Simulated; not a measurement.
Question: Spin polarisation of the 7s1 shell in Lr2+. Start: [Rn] 5f14 7s(up 0.5, down 0.5); electrons of 7s are moved from spin down to spin up, other shells keep equal spins. Calculated with a radial shooting solver on a logarithmic mesh with Libxc functionals: non-relativistic Kohn-Sham, TPSS, spin-polarised, spherical densities, point nucleus; meta-GGA in the generalised Kohn-Sham scheme. Estimate the energy gained and the exchange splitting at a moment of 0.75 Bohr magnetons.

Answer: At moment 0.75 the spin-polarisation energy is -0.124 eV and the 7s exchange splitting 0.552 eV, that is 0.737 eV per Bohr magneton; E = -I m^2/4 would give I = 0.881 eV.

Of two timed runs behind this, the shorter took 0.25 s of wall time and the longer 0.26 s, on one thread (processor not recorded).
